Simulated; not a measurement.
`O[SiH](O)C[SiH](O)Cl` and `O[SiH](O)C[SiH](Cl)Cl` differ in one atom or group.

PBE0-D4/def2-TZVP geometries, multiplicity 1. Each molecule was computed in one conformer, which needn't be the lowest.

```
                                      property  `O[SiH](O)C[SiH](O)Cl`
            HOMO energy (PBE0/def2-TZVPP) / eV                   -8.53
            LUMO energy (PBE0/def2-TZVPP) / eV                    0.25
           LUMO energy (B3LYP/def2-TZVPP) / eV                   -0.05
         LUMO energy (ωB97M-V/def2-TZVPP) / eV                    1.77
         HOMO–LUMO gap (B3LYP/def2-TZVPP) / eV                    8.26
size of the dipole moment (PBE/def2-TZVPP) / D                    1.85
```

Question: What does the change do to each property? (Best estimate.)

Answer: The calculation gave: 
```csv
property,`O[SiH](O)C[SiH](Cl)Cl`,shift
HOMO energy (PBE0/def2-TZVPP) / eV,-8.60,-0.07
LUMO energy (PBE0/def2-TZVPP) / eV,0.22,-0.03
LUMO energy (B3LYP/def2-TZVPP) / eV,-0.02,0.03
LUMO energy (ωB97M-V/def2-TZVPP) / eV,1.88,0.11
HOMO–LUMO gap (B3LYP/def2-TZVPP) / eV,8.36,0.10
size of the dipole moment (PBE/def2-TZVPP) / D,1.48,-0.37
```

Dipoles are sizes alone; their direction can turn.

B3LYP here is the variant with VWN-RPA as its local correlation; programs differ in this.

Positive LUMOs are unbound, so they and the gaps depend on the basis.

Wall times of runs on species here (13 to 14 atoms): PBE0-D4/def2-TZVPP single point (2 runs), 9.5 to 13 s each; wB97M-V/def2-TZVPP single point (2 runs), 14 to 18 s each; PBE0-D4/def2-TZVP relaxation (2 runs), 84 to 97 s each. They ran on one NVIDIA H100 GPU, with 2 threads of AMD EPYC 7R13. The hosts and some GPUs were shared with other jobs. The program was a development build.
